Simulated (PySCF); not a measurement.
Compound: Mo(CO)6, C6MoO6 (singlet state).
SMILES: `[O+]#[C-]->[Mo](<-[C-]#[O+])(<-[C-]#[O+])(<-[C-]#[O+])(<-[C-]#[O+])<-[C-]#[O+]`

Computed with PBE0-D3(BJ)/def2-SVP geometry optimisation, gas phase, def2 core potentials past Kr in PySCF.

Take the most abundant isotopes and a rigid rotor. 

(1) What are A, B and C (MHz)?

(2) Classify the top.

## Answers

(1) Ia = 854.76, Ib = 854.99, Ic = 855.25 u·Å²; 505379 MHz·u·Å²/I gives A = 591.2, B = 591.1, C = 590.9 MHz.

(2) A spherical top, as the point group Oh requires three equal moments.

The point group Oh allows no dipole (computed: 0.00 D), so a rigid rotor has no electric-dipole lines.

Estimate the classical rotational partition function at 50 K, 100 K and 298.15 K.

Point group Oh, symmetry number σ = 24; q = (√π/σ)·√((kT/h)³/(ABC)), k/h = 20836.6 MHz/K: 5460 at 50 K, 15500 at 100 K, 79600 at 298.15 K.

Not checked by PBE0-D3(BJ)/def2-SVP frequencies. These are rigid-rotor constants of the computed structure; measured ground-state constants (B0) also hold zero-point vibration.

The run took 3.4 min on one thread of an AMD EPYC 7R43, shared host, and the process peaked at 0.97 GiB of memory. That covers the optimisation of the geometry.
